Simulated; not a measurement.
Values are calculated unless marked as measured or tabulated.
Question: These are the eigenvalues of the occupied orbitals of an atom or ion with whole-number occupations (hartree). Level of theory: non-relativistic Kohn-Sham, PBE, spin-unpolarised, spherical densities, point nucleus (a radial shooting solver on a logarithmic mesh with Libxc functionals).

1s: -4033.497
2s: -705.9706
2p: -684.0503
3s: -180.6704
3p: -169.8484
3d: -149.6302
4s: -46.85630
4p: -41.78362
4d: -32.30533
4f: -19.11182
5s: -10.53960
5p: -8.52005
5d: -4.95981
6s: -1.75545
6p: -1.18811
5f: -0.85172
7s: -0.33630

Which element is it, and in what charge state? The configuration may be excited.

Answer: Z = 96, curium, charge +1: Cm+ in [Rn] 5f7 7s2. The list shows which subshells hold electrons but not how many an open one holds; the 1s level, -4033.5 hartree, gives Z - s = 89.8 by -(Z - s)^2/2, which with screening narrows Z to a few neighbours, and the depths of the outer levels then fix element, charge and occupations together.

Cost: the run behind this needed 0.14 s on one thread (processor not recorded).
